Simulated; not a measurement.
The numbers below are computed, except where a source is named.
Cd I, 48 electrons, occupied as [Kr] 4d10 5s1.5 6s0.5 (fractional occupations, a model configuration).

Code: a radial shooting solver on a logarithmic mesh with Libxc functionals. Model: scalar-relativistic Kohn-Sham, BLYP, spin-unpolarised, spherical densities, finite nucleus; Fermi nuclear charge, rms radius 4.6087 fm.

Energy parts (hartree):
total: -5595.01356
kinetic: 5822.02696
electron-nucleus: -13522.47552
Hartree: 2260.24163
exchange-correlation: -154.80663

Orbitals (lengths in bohr, moments of r in powers of bohr):
\begin{tabular}{lrrrr}
orbital & occ. & eigenvalue (hartree) & <1/r> & <r^2> \\ \hline
1s & 2 & -975.0063 & 50.64 & 0.001250 \\
2s & 2 & -144.8323 & 11.52 & 0.02043 \\
2p & 6 & -129.9836 & 11.11 & 0.01610 \\
3s & 2 & -27.05896 & 4.061 & 0.1469 \\
3p & 6 & -22.18845 & 3.869 & 0.1481 \\
3d & 10 & -14.56070 & 3.642 & 0.1334 \\
4s & 2 & -3.98322 & 1.574 & 0.8750 \\
4p & 6 & -2.55179 & 1.418 & 1.056 \\
4d & 10 & -0.52168 & 1.055 & 2.010 \\
5s & 1.5 & -0.28332 & 0.4607 & 8.905 \\
6s & 0.5 & -0.03332 & 0.1288 & 105.5 \\
\end{tabular}

The highest occupied level is 6s at -0.907 eV. The electron density at the nucleus is 1.638e+05 e/bohr^3 (large components only). The density falls to 0.001 e/bohr^3 at r = 4.16 bohr. Summed over all electrons, <r^2> = 96.97 bohr^2, which gives a Langevin (diamagnetic) susceptibility term of -76.8 x 10^-6 cm^3/mol.

Timing: the run behind this needed 0.18 s of wall time on one thread (processor not recorded).
